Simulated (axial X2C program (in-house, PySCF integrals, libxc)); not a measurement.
## What spin–orbit coupling does to AlAt⁺

Computed with an axial X2C code built on PySCF integrals. Spin-free means the one-electron spin-free X2C Hamiltonian; two-component (2c) means X2C with spin–orbit coupling and atomic mean-field two-electron Coulomb and Gaunt terms, so the difference of the two also holds small scalar two-electron terms. Basis: At dyall-cv3z [12s14p10d5f1g], Al dyall-v3z [8s8p2d1f] (cores contracted in-house); Gaussian nuclei, density fitting, unrestricted open shells. Masses: At 209.987 u, Al 26.982 u.

Spin-free state: M_S = 1/2, Λ = 0 (beyond evenly filled blocks: σα); fragments At + Al+.

```
    level  Re (Å)  ωe (cm⁻¹)  De (eV)  μ (D)
  CCSD(T)   2.517      325.7    0.942    n/a
BHandHLYP   2.518      309.0    0.834   7.69
```

Correlated methods: 9 electrons correlated (number of frozen shells: At 5 s, 4 p, 3 d, 1 f; Al 2 s, 1 p), 205 virtual spin orbitals or spinors in MP2, 89 natural virtuals in coupled cluster.

Dipoles are positive if Al is the positive end and refer to the centre of mass.

Two-component determinant lowest at the distance of the search:

Ω = 1/2 (⟨Sz⟩ = 0.34, ⟨Lz⟩ = 0.16 at HF); fragments At + Al+.

```tsv
level	Re (Å)	ωe (cm⁻¹)	De (eV)	μ (D)
CCSD(T)	2.680	177.5	0.520	n/a
BHandHLYP	2.749	140.5	n/a	7.46
```

From the two tables, how do the constants change at the CCSD(T) level (2c against spin-free)?

At the CCSD(T) level Re goes up by 0.163 Å and ωe falls by 148.2 cm⁻¹; De changes by -0.422 eV.

The state is one determinant whose occupation by symmetry is held fixed; it was picked as the lowest of a PBE0 search that is not exhaustive. De is counted from the lowest determinant-based energies of the atoms at the same level, without counterpoise correction. De is not given where an atomic determinant may have missed its ground term or J level, or where the truncated virtual space spoils (T). Density functionals use the spin component along the axis (collinear). CCSD and (T) use frozen natural virtuals with an MP2 correction for the truncation; (T) itself is uncorrected, so its De runs slightly low. The functionals have no current-density term, which raises determinants with orbital currents, atoms included. With the outer-core shells frozen, correlated bond lengths of heavy atoms tend to come out a few hundredths of an ångström too long.

Time and hardware: 4 timed runs behind this (inputs of 2 atoms) took 6.8 to 31 s of wall time each, on one thread of Arm Neoverse V1. The hosts were shared, so the times are rough.
